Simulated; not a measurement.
The numbers below are computed, except where a source is named.
Species: Tc I. Configuration: [Kr] 4d3 5s2 5p2 (not the ground configuration).

Code: a radial shooting solver on a logarithmic mesh with Libxc functionals. Model: scalar-relativistic Kohn-Sham, SCAN, spin-polarised, spherical densities, finite nucleus; open shells are filled with parallel spins first (spin-orbit coupling, left out, can overturn this in heavy ions); meta-GGA in the generalised Kohn-Sham scheme; Fermi nuclear charge, rms radius 4.4112 fm.

Energy parts (Ry):
| part | energy |
|---|---|
| total | -8571.97807 |
| kinetic | 8851.55242 |
| electron-nucleus | -20627.14157 |
| Hartree | 3460.93300 |
| exchange-correlation | -257.32192 |

Orbitals (lengths in bohr, moments of r in powers of bohr):
1s up: occ. 1; eigenvalue (Ry) -1537.853; <r> 0.03429
1s down: occ. 1; eigenvalue (Ry) -1537.850; <r> 0.03429
2s up: occ. 1; eigenvalue (Ry) -221.1451; <r> 0.1495
2s down: occ. 1; eigenvalue (Ry) -221.1042; <r> 0.1495
2p up: occ. 3; eigenvalue (Ry) -197.7668; <r> 0.1304
2p down: occ. 3; eigenvalue (Ry) -197.7335; <r> 0.1304
3s up: occ. 1; eigenvalue (Ry) -39.60269; <r> 0.4142
3s down: occ. 1; eigenvalue (Ry) -39.58383; <r> 0.4143
3p up: occ. 3; eigenvalue (Ry) -31.85526; <r> 0.4156
3p down: occ. 3; eigenvalue (Ry) -31.83120; <r> 0.4157
3d up: occ. 5; eigenvalue (Ry) -19.39263; <r> 0.3989
3d down: occ. 5; eigenvalue (Ry) -19.35026; <r> 0.3988
4s up: occ. 1; eigenvalue (Ry) -6.37479; <r> 1.051
4s down: occ. 1; eigenvalue (Ry) -6.15306; <r> 1.046
4p up: occ. 3; eigenvalue (Ry) -4.22249; <r> 1.154
4p down: occ. 3; eigenvalue (Ry) -3.98265; <r> 1.147
4d up: occ. 3; eigenvalue (Ry) -1.14988; <r> 1.534
5s up: occ. 1; eigenvalue (Ry) -0.69763; <r> 2.891
5s down: occ. 1; eigenvalue (Ry) -0.52349; <r> 3.006
5p up: occ. 2; eigenvalue (Ry) -0.30401; <r> 3.619

The highest occupied level is 5p up at -4.136 eV. Spin moment in Bohr magnetons: 5. Summed over all electrons, <r^2> = 73.36 bohr^2, which gives a Langevin (diamagnetic) susceptibility term of -58.1 x 10^-6 cm^3/mol. The electron density at the nucleus is 1.022e+05 e/bohr^3 (large components only).

Empty levels of this run are not shown, since the potential may be unsettled where no density lies.

The run behind this took 0.49 s of wall time on one thread (processor not recorded).
